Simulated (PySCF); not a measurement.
Isomers of C8H8O, from PySCF, PBE0-D3(BJ)/def2-SVP geometry optimisation, gas phase. One conformer each, no zero-point energy, no frequencies.

Question: Which is lower in electronic energy at this level?
A. `[CH2:1]=[C:2]1[CH:3]=[CH:4][C:5]([C:6]([CH3:7])=[O:8])=[CH:9]1` with C4–C5–C6–C7 0°: A = 4043, B = 1073, C = 852.7 MHz, dipole 3.18 D
B. `[CH3:1][c:2]1[cH:3][cH:4][cH:5][c:6]([CH:7]=[O:8])[cH:9]1` with C5–C6–C7–O8 0° (3-methylbenzaldehyde): A = 3581, B = 1128, C = 862.3 MHz, dipole 3.63 D

Answer: B. That is 3-methylbenzaldehyde, `CC1=CC(C=O)=CC=C1`, 33.5 kcal/mol below the other.

```tsv
SMILES	mapped SMILES	E (Eh)	relative (kcal/mol)	relative (kJ/mol)	dipole (D)
Cc1cccc(C=O)c1	[CH3:1][c:2]1[cH:3][cH:4][cH:5][c:6]([CH:7]=[O:8])[cH:9]1	-384.17860	0.0	0.0	3.63
C=C1C=CC(C(C)=O)=C1	[CH2:1]=[C:2]1[CH:3]=[CH:4][C:5]([C:6]([CH3:7])=[O:8])=[CH:9]1	-384.12514	33.5	140.4	3.18
```

As drawn, the lower has an aromatic ring, which the higher lacks; the higher has a C=C bond outside aromatic rings, which the lower lacks.

Timing: of two timed runs behind this (PBE0-D3(BJ)/def2-SVP geometry optimisation; inputs of 17 atoms), the shorter took 39 s of wall time and the longer 2.7 min, on one thread of AMD EPYC 9R45 (where recorded). Some hosts were shared with other jobs, which can slow a run.
